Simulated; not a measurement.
## Molecular dynamics of CH$_{7}$AlF$_{2}$Si

input.yaml

```yaml
crystal:
  periodic: [false, false, false]
  atoms:
    - { symbol: Al, position_ang: [0.7958, -1.0973, 0.3638] }
    - { symbol: C, position_ang: [1.0758, 1.0999, -0.2371] }
    - { symbol: F, position_ang: [1.5827, -1.7179, -0.9502] }
    - { symbol: F, position_ang: [1.3576, -1.4693, 1.8748] }
    - { symbol: H, position_ang: [-0.1086, 0.384, -0.103] }
    - { symbol: Si, position_ang: [-1.8038, -0.4215, 0.0373] }
    - { symbol: H, position_ang: [1.8961, 0.5491, 0.2681] }
    - { symbol: H, position_ang: [0.97, 2.0768, 0.22] }
    - { symbol: H, position_ang: [1.3129, 1.2008, -1.2916] }
    - { symbol: H, position_ang: [-2.1587, 0.7532, 0.8648] }
    - { symbol: H, position_ang: [-2.8758, -1.3872, 0.3025] }
    - { symbol: H, position_ang: [-2.0439, 0.0294, -1.3493] }
magnetization:
  spin_polarized: true
basis:
  gaussian: { orbitals: STO-3G }
hamiltonian:
  xc: pbe
md:
  timestep: 0.5
  n_steps: 150
  ensemble: nve
  temperature: 300.0
  initial_velocities: maxwell_boltzmann
  seed: 763646
```

Command:

```bash
$ dft run input.yaml --threads 1 --pin off --max-ram 2048MiB --backend cpu --events-out ev --progress --plain --runs-dir out
```

It starts from a rough guess of a transition structure, not a stationary point.

Output, in part (one step line in 6, the closing report, with atoms numbered from 0):

```
md step     0: t =     0.00 fs  T =   300.0 K  F+E_penalty+E_count = -20780.52217572 eV  E_kin = 0.387780 eV  conserved = -20780.13439573 eV  (25 SCF iters)
md step     6: t =     3.00 fs  T =   494.1 K  F+E_penalty+E_count = -20780.77360104 eV  E_kin = 0.638703 eV  conserved = -20780.13489819 eV  (28 SCF iters)
md step    12: t =     6.00 fs  T =   532.9 K  F+E_penalty+E_count = -20780.82310876 eV  E_kin = 0.688835 eV  conserved = -20780.13427389 eV  (26 SCF iters)
md step    18: t =     9.00 fs  T =  1094.0 K  F+E_penalty+E_count = -20781.55728582 eV  E_kin = 1.414139 eV  conserved = -20780.14314648 eV  (26 SCF iters)
md step    24: t =    12.00 fs  T =   823.1 K  F+E_penalty+E_count = -20781.19750433 eV  E_kin = 1.063984 eV  conserved = -20780.13352051 eV  (29 SCF iters)
md step    30: t =    15.00 fs  T =  1541.3 K  F+E_penalty+E_count = -20782.13669588 eV  E_kin = 1.992255 eV  conserved = -20780.14444058 eV  (26 SCF iters)
md step    36: t =    18.00 fs  T =  1554.9 K  F+E_penalty+E_count = -20782.14938152 eV  E_kin = 2.009809 eV  conserved = -20780.13957213 eV  (26 SCF iters)
md step    42: t =    21.00 fs  T =  1648.0 K  F+E_penalty+E_count = -20782.26532938 eV  E_kin = 2.130232 eV  conserved = -20780.13509729 eV  (26 SCF iters)
md step    48: t =    24.00 fs  T =  1719.0 K  F+E_penalty+E_count = -20782.35710479 eV  E_kin = 2.221946 eV  conserved = -20780.13515830 eV  (26 SCF iters)
md step    54: t =    27.00 fs  T =  1858.6 K  F+E_penalty+E_count = -20782.53812883 eV  E_kin = 2.402428 eV  conserved = -20780.13570119 eV  (26 SCF iters)
md step    60: t =    30.00 fs  T =  1997.3 K  F+E_penalty+E_count = -20782.72211783 eV  E_kin = 2.581690 eV  conserved = -20780.14042807 eV  (25 SCF iters)
md step    66: t =    33.00 fs  T =  1666.8 K  F+E_penalty+E_count = -20782.29121666 eV  E_kin = 2.154483 eV  conserved = -20780.13673345 eV  (27 SCF iters)
md step    72: t =    36.00 fs  T =  1746.6 K  F+E_penalty+E_count = -20782.40058401 eV  E_kin = 2.257629 eV  conserved = -20780.14295464 eV  (26 SCF iters)
md step    78: t =    39.00 fs  T =  1752.4 K  F+E_penalty+E_count = -20782.41129989 eV  E_kin = 2.265184 eV  conserved = -20780.14611568 eV  (26 SCF iters)
md step    84: t =    42.00 fs  T =  1476.3 K  F+E_penalty+E_count = -20782.04653157 eV  E_kin = 1.908281 eV  conserved = -20780.13825086 eV  (26 SCF iters)
md step    90: t =    45.00 fs  T =  1436.4 K  F+E_penalty+E_count = -20781.99369268 eV  E_kin = 1.856661 eV  conserved = -20780.13703216 eV  (26 SCF iters)
md step    96: t =    48.00 fs  T =  1629.9 K  F+E_penalty+E_count = -20782.24453760 eV  E_kin = 2.106769 eV  conserved = -20780.13776899 eV  (27 SCF iters)
md step   102: t =    51.00 fs  T =  1558.7 K  F+E_penalty+E_count = -20782.14742784 eV  E_kin = 2.014827 eV  conserved = -20780.13260119 eV  (27 SCF iters)
md step   108: t =    54.00 fs  T =  1677.4 K  F+E_penalty+E_count = -20782.30577194 eV  E_kin = 2.168222 eV  conserved = -20780.13754985 eV  (27 SCF iters)
md step   114: t =    57.00 fs  T =  1636.3 K  F+E_penalty+E_count = -20782.25052348 eV  E_kin = 2.115049 eV  conserved = -20780.13547490 eV  (27 SCF iters)
md step   120: t =    60.00 fs  T =  1656.7 K  F+E_penalty+E_count = -20782.28018110 eV  E_kin = 2.141448 eV  conserved = -20780.13873290 eV  (28 SCF iters)
md step   126: t =    63.00 fs  T =  1732.8 K  F+E_penalty+E_count = -20782.38486933 eV  E_kin = 2.239755 eV  conserved = -20780.14511466 eV  (29 SCF iters)
md step   132: t =    66.00 fs  T =  1160.9 K  F+E_penalty+E_count = -20781.63308379 eV  E_kin = 1.500563 eV  conserved = -20780.13252129 eV  (29 SCF iters)
md step   138: t =    69.00 fs  T =  1713.0 K  F+E_penalty+E_count = -20782.36321109 eV  E_kin = 2.214261 eV  conserved = -20780.14894992 eV  (29 SCF iters)
md step   144: t =    72.00 fs  T =  1385.5 K  F+E_penalty+E_count = -20781.92918162 eV  E_kin = 1.790954 eV  conserved = -20780.13822712 eV  (29 SCF iters)
md step   150: t =    75.00 fs  T =  1344.5 K  F+E_penalty+E_count = -20781.87286148 eV  E_kin = 1.737865 eV  conserved = -20780.13499628 eV  (26 SCF iters)
Total energy: -20781.87288941 eV, -763.7197422264 hartree
Atom 0 at     0.465146    -1.852491     0.417151 Å, force    -1.260632     2.238772     0.333265 eV/Å
Atom 1 at     1.758712     2.872087    -0.619755 Å, force     3.599495    -0.864763    -1.735540 eV/Å
Atom 2 at     1.479492    -1.681932    -0.887778 Å, force    -0.083475    -0.486813     0.383337 eV/Å
Atom 3 at     1.205568    -1.493681     1.897476 Å, force    -0.482240    -0.731551    -1.169790 eV/Å
Atom 4 at     1.350402     3.777867    -0.184069 Å, force    -0.874378     0.616043     0.094342 eV/Å
Atom 5 at    -1.745861    -0.713550     0.123721 Å, force     2.051602    -0.893980     2.269646 eV/Å
Atom 6 at     2.842413     2.801465    -0.078577 Å, force    -2.932428    -0.573111    -1.249050 eV/Å
Atom 7 at     2.059341     3.098908    -1.794812 Å, force    -1.396688    -0.947740     3.360548 eV/Å
Atom 8 at     1.060905     1.946093    -0.451154 Å, force     1.597182     1.766036    -0.470975 eV/Å
Atom 9 at    -1.654990     0.165880     1.363311 Å, force    -0.396561    -0.514059    -1.182253 eV/Å
Atom 10 at    -3.078742    -1.332694     0.185237 Å, force     0.346233     0.015367    -0.151612 eV/Å
Atom 11 at    -1.677549     0.165009    -1.008691 Å, force    -0.168111     0.375799    -0.481918 eV/Å
Dipole moment:     0.074339    -0.407643    -0.017061 e Å
```

The run went to its last step. The conserved energy stayed within 1.3 meV per atom of its start (net change -0.05 meV per atom), so the integration is sound. The system heated up, since it started high on the potential surface and ran downhill. A run of 0.075 ps of so small a system gives no equilibrium averages. The orbitals stay closed-shell, which can raise the energy where a bond breaks towards radicals; this wasn't checked here. Limits of this set-up: minimal basis.

The step under study would form Al1–Si6, C2–H5 and break Al1–C2, H5–Si6. These pairs go: Al1–Si6 2.71 → 2.50 Å, C2–H5 1.39 → 1.08 Å, Al1–C2 2.30 → 5.01 Å, H5–Si6 1.88 → 5.46 Å. In the last frame they stand as after the step (other bonds may differ from the relaxed reactants and products). Also parted: Al1–H5 1.80 → 5.73 Å. It ends as AlF2H3Si + CH4. Pairs count as bonded within 1.25 times the sum of covalent radii (0.12 Å more for H–H).

Last frame:

```xyz
12
Properties=species:S:1:pos:R:3
Al 0.465 -1.853 0.417
C 1.759 2.872 -0.620
F 1.480 -1.682 -0.888
F 1.206 -1.494 1.897
H 1.350 3.778 -0.184
Si -1.746 -0.714 0.124
H 2.842 2.801 -0.079
H 2.059 3.099 -1.795
H 1.061 1.946 -0.451
H -1.655 0.166 1.363
H -3.079 -1.333 0.185
H -1.677 0.165 -1.009
```

Time of the run: 7.9 min on 1 thread of Intel(R) Xeon(R) Platinum 8375C CPU @ 2.90GHz (Ice Lake), with other jobs on the host, peak memory 0.14 GiB.
